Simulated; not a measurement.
Rg I, configuration [Hg] 5f14 6p4 6d10 7s1 7p2 (a chosen configuration; the ground configuration is not known). Calculated with a radial shooting solver on a logarithmic mesh with Libxc functionals: scalar-relativistic Kohn-Sham, RPBE, spin-polarised, spherical densities, finite nucleus; open shells are filled with parallel spins first (spin-orbit coupling, left out, can overturn this in heavy ions); Fermi nuclear charge, rms radius 6.05 fm (estimated from 0.836 A^(1/3) + 0.57 fm).

X-ray form factor f0, the Fourier transform of the density (f0(0) = 111):

sin(theta)/lambda (1/angstrom)  f0 (electrons)
0.05                                   109.332
0.1                                    105.246
0.15                                   100.154
0.2                                     94.831
0.25                                    89.621
0.3                                     84.683
0.4                                     75.843
0.5                                     68.336
0.6                                     61.927
0.8                                     51.662
1                                       44.069
1.25                                    37.266
1.5                                     32.248
2                                       24.475

Cost: the run behind this took 0.42 s of wall time on one thread (processor not recorded).
